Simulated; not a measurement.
Reactions of `F[CH2][SnH2][Cl]`.

Computed with an electronic-structure code on PBE0-D4/def2-TZVP structures; ΔE is electronic, products minus reactants. CCSD(T)/CBS is the MP2 limit (def2-TZVPP, def2-QZVPP) plus CCSD(T) − MP2 in def2-TZVPP, frozen cores. This one scheme is used for every species. DFT in def2-TZVPP. Elements past krypton have def2 core potentials. For Br, Ge, Sn outer-core shells are correlated without core-valence functions, which leaves a few kJ/mol of doubt a bond. Scalar relativity is left out up to krypton. One conformer a species, not always the lowest.

| reaction | CCSD(T)/CBS(def2) (eV) |
| --- | --- |
| `F[CH2][SnH2][Cl]` + `C=C[SiH2][SiH2]F` → `C=[CH][SnH2][Cl]` + `FC[SiH2][SiH2]F` | -0.02 |
| `F[CH2][SnH2][Cl]` + `[SiH3][O][AlH][Br]` → `[Cl][SnH2][Br]` + `F[CH2][AlH][O][SiH3]` | 0.55 |
| `F[CH2][SnH2][Cl]` + `CO[SiH]` → `F[CH2][SnH3]` + `CO[Si]Cl` | -0.65 |
| `F[CH2][SnH2][Cl]` + silanol → `[SiH3][O][SnH2][Cl]` + fluoromethane | ? |
| `F[CH2][SnH2][Cl]` + `N=C=O` → `O=C=[N][SnH2][Cl]` + fluoromethane | ? |
| `F[CH2][SnH2][Cl]` + HBr → `F[CH2][SnH2][Br]` + HCl | -0.17 |
| `F[CH2][SnH2][Cl]` + `[CH3][GeH]([SiH3])[SH]` → `F[CH2][SnH2][SiH3]` + `[CH3][GeH]([SH])[Cl]` | -0.02 |
| `F[CH2][SnH2][Cl]` + NH₃ → `[NH2][SnH2][Cl]` + fluoromethane | ? |
| `F[CH2][SnH2][Cl]` + `CB(Cl)N=C=O` → `O=C=[N][SnH2][Cl]` + `CB(Cl)CF` | 0.18 |
| `F[CH2][SnH2][Cl]` + `N#Cc1ccccc1` → `N#[C][SnH2][Cl]` + `FCc1ccccc1` | -0.32 |

Problem. Fill in the missing values. (Estimate.)

Solution. The calculation gave: `F[CH2][SnH2][Cl]` + silanol → `[SiH3][O][SnH2][Cl]` + fluoromethane: -0.83 eV; `F[CH2][SnH2][Cl]` + `N=C=O` → `O=C=[N][SnH2][Cl]` + fluoromethane: -0.88 eV; `F[CH2][SnH2][Cl]` + NH₃ → `[NH2][SnH2][Cl]` + fluoromethane: -0.41 eV.

Largest T1 diagnostic: 0.018, for `N=C=O`.

Wall times of runs on species here (2 to 15 atoms): PBE0-D4/def2-TZVPP single point (28 runs), 0.2 to 12 s each on 2 to 4 threads, plus one NVIDIA H100 GPU for one of the runs; PBE0-D4/def2-TZVP vibrational analysis (23 runs), 1.5 s to 10 min each on 2 to 4 threads, plus one NVIDIA H100 GPU for 2 of the runs. They ran on various AMD EPYC, Arm Neoverse and Intel Xeon processors (where recorded). Some hosts and some GPUs were shared with other jobs. The program was a development build.
